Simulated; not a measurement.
Reactions of `[CH3][Al]([Cl])[Cl]`.

Isolated molecules relaxed with PBE0-D4/def2-TZVP; ΔE leaves out vibrations. CBS: MP2 limit from def2 TZ/QZ plus the TZ coupled-cluster correction, frozen cores. This one scheme is used for every species. def2 core potentials past Kr. For Br, Ga, Se, Sn outer-core shells are correlated without core-valence functions, which leaves a few kJ/mol of doubt a bond. Scalar relativity is left out up to krypton. One conformer a species, not always the lowest.

```json
{"reaction": "`[CH3][Al]([Cl])[Cl]` + H₂S → `[SH][Al]([Cl])[Cl]` + CH₄", "CCSD(T)/CBS(def2) (kJ/mol)": "-109"}
{"reaction": "`[CH3][Al]([Cl])[Cl]` + `BO` → `B[O][Al]([Cl])[Cl]` + CH₄", "CCSD(T)/CBS(def2) (kJ/mol)": "?"}
{"reaction": "`[CH3][Al]([Cl])[Cl]` + `[GaH3]` → `[CH3][Al]([Cl])[GaH2]` + HCl", "CCSD(T)/CBS(def2) (kJ/mol)": "138"}
{"reaction": "`[CH3][Al]([Cl])[Cl]` + `[NH2][SnH2][F]` → `[CH3][SnH]([NH2])[F]` + `[Cl][AlH][Cl]`", "CCSD(T)/CBS(def2) (kJ/mol)": "16"}
{"reaction": "`[CH3][Al]([Cl])[Cl]` + `[OH][Al]([F])[F]` → `C[O][Al]([F])[F]` + `[Cl][AlH][Cl]`", "CCSD(T)/CBS(def2) (kJ/mol)": "?"}
{"reaction": "`[CH3][Al]([Cl])[Cl]` + `S[Si](Cl)(Cl)Cl` → `[CH3][Al]([SH])[Cl]` + `Cl[Si](Cl)(Cl)Cl`", "CCSD(T)/CBS(def2) (kJ/mol)": "15"}
{"reaction": "`[CH3][Al]([Cl])[Cl]` + HBr → `[CH3][Al]([Cl])[Br]` + HCl", "CCSD(T)/CBS(def2) (kJ/mol)": "?"}
{"reaction": "`[CH3][Al]([Cl])[Cl]` + `C=C` → `C=[CH][Al]([Cl])[Cl]` + CH₄", "CCSD(T)/CBS(def2) (kJ/mol)": "-11"}
{"reaction": "`[CH3][Al]([Cl])[Cl]` + `OC(S)(S)[SeH]` → `[Cl][Al]([Cl])[SeH]` + `CC(O)(S)S`", "CCSD(T)/CBS(def2) (kJ/mol)": "-141"}
```

(1) Fill in the missing values. (Best estimate.)

Largest T1 diagnostic: 0.014, for `BO`.

Answers

(1) Computed: `[CH3][Al]([Cl])[Cl]` + `BO` → `B[O][Al]([Cl])[Cl]` + CH₄: -124.2 kJ/mol; `[CH3][Al]([Cl])[Cl]` + `[OH][Al]([F])[F]` → `C[O][Al]([F])[F]` + `[Cl][AlH][Cl]`: +114.4 kJ/mol; `[CH3][Al]([Cl])[Cl]` + HBr → `[CH3][Al]([Cl])[Br]` + HCl: -1.1 kJ/mol.

Wall-clock times of runs on species here (2 to 11 atoms): PBE0-D4/def2-TZVP relaxation (24 runs), 0.6 s to 4.4 min each on 2 to 4 threads, plus one NVIDIA H100 GPU for one of the runs; PBE0-D4/def2-TZVP vibrational analysis (22 runs), 1.5 s to 8.5 min each on 2 to 4 threads, plus one NVIDIA H100 GPU for one of the runs. They ran on various AMD EPYC and Arm Neoverse processors (where recorded). Some hosts and some GPUs were shared, and the program was a development build.
